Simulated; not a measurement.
Reactions of ClGeH₅OSi (`Cl[SiH2][O][GeH3]`).

Computed with an electronic-structure code on PBE0-D4/def2-TZVP structures; ΔE is electronic, products minus reactants. CCSD(T)/CBS adds triple-zeta CCSD(T) − MP2 to the extrapolated MP2 energy (def2 sets, frozen cores). This one scheme is used for every species. For Br, Ge outer-core shells are correlated without core-valence functions, which leaves a few kJ/mol of doubt a bond. Scalar relativity is left out up to krypton. Each species was taken in one conformer, which may not be the lowest. Close contacts that the SMILES don't draw, and that count in the energies: Cl···Al 2.50 Å in `[CH3][Al]([CH3])[CH2]Cl`; Cl···B 2.10 Å in `B[SiH2][SiH2][SiH2]Cl`.

(1) Order these by ΔE at CCSD(T)/CBS, lowest first. (Estimate.)
A. `Cl[SiH2][O][GeH3]` + `CO[SiH2]S` → `CO[SiH2]S[SiH2]Cl` + `[OH][GeH3]`
B. `Cl[SiH2][O][GeH3]` + `B[SiH](C)CO` → `O[SiH](Cl)[O][GeH3]` + `B[SiH](C)C`
C. `Cl[SiH2][O][GeH3]` + `N=C=O` → `O=C=N[SiH2]Cl` + `[OH][GeH3]`
D. `Cl[SiH2][O][GeH3]` + `B[SiH2][SiH2][SiH3]` → `B[SiH2][SiH2][SiH2]Cl` + `[SiH3][O][GeH3]`
E. `Cl[SiH2][O][GeH3]` + `[CH3][Al]([CH3])[CH2]O` → `O[SiH2][O][GeH3]` + `[CH3][Al]([CH3])[CH2]Cl`
F. `Cl[SiH2][O][GeH3]` + `FC(Br)(Br)Br` → `F[SiH](Cl)[O][GeH3]` + `BrC(Br)Br`

Largest T1 diagnostic: 0.018, for `N=C=O`.

Answers

(1) F (-2.65 eV), B (-2.42 eV), E (-0.70 eV), D (+0.08 eV), C (+0.30 eV), A (+0.54 eV).

Wall-clock times of runs on species here: PBE0-D4/def2-TZVP vibrational analysis (14 runs), 11 s to 7.6 min each. They ran on 2 to 4 threads of various AMD EPYC, Arm Neoverse and Intel Xeon processors (where recorded), plus one NVIDIA H100 GPU for one of the runs. Some shared hosts and GPUs; development build.
